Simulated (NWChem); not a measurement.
|  | SMILES | formula | geometry optimised at |
|---|---|---|---|
| A | C[B](Cl)[GeH3] | CH6BClGe | PBE0/def2-SVP |
| B | [F][Zn]1[NH]C=[NH]->1 | CH3FN2Zn | B3LYP/6-31G* (spherical d) |
| C | N#C/C=C/F | C3H2FN | PBE0/def2-SVP |
| D | F[SiH2]S[SiH2]Cl | Si2H4SClF | PBE0/def2-SVP |

**Question.** Rank by dipole moment, lowest first, as NWChem gives it at B3LYP/def2-SVP. Flexible species stand in one conformer each, which need not be the lowest.

**Answer.** D (0.21 D), A (1.31 D), C (2.83 D), B (4.89 D)
